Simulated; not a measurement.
Calculated with an electronic-structure code (gas phase, PBE0-D4/def2-TZVP geometries, no zero-point term in ΔE). CBS: MP2 limit from def2 TZ/QZ plus the TZ coupled-cluster correction, frozen cores. This one scheme is used for every species. Elements past krypton have def2 core potentials. For I outer-core shells are correlated without core-valence functions, which leaves a few kJ/mol of doubt a bond.

`C[Si](F)(Cl)I` + HCl → `C[Si](Cl)(Cl)I` + H–F  (ligand exchange at the Si–F bond)

```csv
species,MP2/def2-QZVPP energy (Eh)
`C[Si](F)(Cl)I`,-1185.91084
HCl,-460.33593
`C[Si](Cl)(Cl)I`,-1545.86628
H–F,-100.36692
```

Q: Work out ΔE.

A: ΔE = (-1545.86628) + (-100.36692) − (-1185.91084) − (-460.33593) = 0.01357 Eh = +35.6 kJ/mol. CCSD(T)/CBS gives +41.6 kJ/mol.

Largest T1 diagnostic among the species: 0.009.

Leaving LDA and LC-ωPBE aside and taking each functional with its dispersion term where it has one, the values, not all of them listed here, spread over 20.2 kJ/mol, from revPBE-D4 to CAM-B3LYP-D4. At CCSD(T), def2-SVP lies +4.0 kJ/mol from the extrapolated value and def2-TZVPP +5.5 kJ/mol. The D4 term adds −8.6 kJ/mol with B3LYP and −4.6 kJ/mol with PBE0; it sums over pairs of atoms, weighted by their polarisabilities, and B3LYP, whose exchange is more repulsive, gets the larger term.

B3LYP here is the variant with VWN-RPA as its local correlation; programs differ in this.

Wall times of runs on species here (2 to 8 atoms): revPBE-D4/def2-TZVPP single point (4 runs), 0.15 to 1.6 s each; CCSD(T)/def2-TZVPP single point (4 runs), 0.25 s to 1.9 min each. They ran on 2 to 4 threads of Intel Xeon Platinum 8488C or Intel Xeon Platinum 8581C (where recorded). Some hosts were shared, and the program was a development build.
